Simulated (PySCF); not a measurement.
SMILES [CH3][Ga]([CH3])[N](C)C, singlet (GFN2-xTB optimised geometry):

```
18

Ga    -0.653     0.001     0.000
C     -1.573     1.822     0.000
H     -1.308     2.404     0.887
H     -2.657     1.688    -0.007
H     -1.298     2.410    -0.880
C     -1.573    -1.821     0.001
H     -2.657    -1.686     0.014
H     -1.293    -2.410     0.878
H     -1.313    -2.401    -0.888
N      1.201     0.001     0.000
C      2.010     1.203     0.003
C      2.010    -1.202    -0.002
H      2.654     1.249     0.891
H      2.657     1.251    -0.883
H      1.353     2.077     0.003
H      2.657    -1.246    -0.889
H      2.654    -1.251     0.886
H      1.354    -2.075    -0.005
```

Method: PBE0/def2-SVP in PySCF.

Question: What are the frontier orbital energies and the dipole moment?

Answer: HOMO-2 -8.29 eV, HOMO-1 -7.48 eV, HOMO -5.91 eV, LUMO -0.03 eV, LUMO+1 0.82 eV; dipole moment 0.12 D.

On the same geometry PBE/def2-SVP (PySCF 2.14.0) gives HOMO-2 -6.95 eV, HOMO-1 -6.22 eV, HOMO -4.69 eV, LUMO -0.79 eV, LUMO+1 -0.01 eV; dipole moment 0.26 D.

Meta-Löwdin charges at PBE0/def2-SVP: Ga1 0.55, C2 -0.52, H3 0.11, H4 0.11, H5 0.11, C6 -0.52, H7 0.11, H8 0.11, H9 0.11, N10 -0.34, C11 -0.18, C12 -0.18, H13 0.08, H14 0.08, H15 0.10, H16 0.08, H17 0.08, H18 0.10.
